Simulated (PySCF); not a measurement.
Species: cis-RuI2(CO)4, C4I2O4Ru (singlet state).
Geometry (PBE0-D3(BJ)/def2-SVP, Å), atoms numbered from 1 in this order:
```
atom  x, y, z in Å
Ru1    0.102   -0.006    0.096
I2     0.028    0.020    2.838
C3     0.217   -0.025   -1.806
O4     0.273   -0.037   -2.940
I5     2.845   -0.020    0.024
C6    -1.800    0.000    0.209
O7    -2.935    0.003    0.264
C8     0.282    1.939    0.256
O9     0.415    3.055    0.375
C10    0.272   -1.950    0.288
O11    0.399   -3.065    0.426
```

Jobs on this species (11 atoms, 206 electrons) with PySCF (density fitting). Hardware of each: Arm Neoverse V1, one thread, no GPU, shared host. Times come from a shared host and carry two figures at best. Peak memory is the resident size of the whole Python process, interpreter and libraries included.

Question: Rank these jobs by wall time, shortest first.
A. CAM-B3LYP/def2-SVPD; 10 singlets by full TDDFT, 4 Tamm–Dancoff triplets, polarisability, density and orbital grids written; 276 basis functions
B. PBE0-D3(BJ)/def2-SVP, grid level 1; geometry optimisation from a GFN2-xTB start shaken at random; 195 basis functions
C. PBE0/pcSseg-1 (def2-TZVP on I, def2-TZVP on Ru); shieldings, charges and field gradients, density and orbital grids written; 276 basis functions

Answer: C (2.2 min), A (4.0 min), B (6.5 min).

All jobs:

| level and settings | work | basis functions | SCF cycles | wall time | peak memory |
| --- | --- | --- | --- | --- | --- |
| PBE0/pcSseg-1 (def2-TZVP on I, def2-TZVP on Ru) | shieldings, charges and field gradients, density and orbital grids written | 276 | 18 | 2.2 min | 1.5 GiB |
| wB97X-D/pcSseg-1 (def2-TZVP on I, def2-TZVP on Ru) | shieldings | 276 | 19 | 2.4 min | 1.7 GiB |
| CAM-B3LYP/def2-SVPD | 10 singlets by full TDDFT, 4 Tamm–Dancoff triplets, polarisability, density and orbital grids written | 276 | 18 | 4.0 min | 1.7 GiB |
| PBE0-D3(BJ)/def2-SVP, grid level 1 | geometry optimisation from a GFN2-xTB start shaken at random | 195 | 80 | 6.5 min | 1.1 GiB |

What do all jobs in the table cost together?

About 15 min; the longest takes about 43 % of that, and about 3 times as long as the shortest.
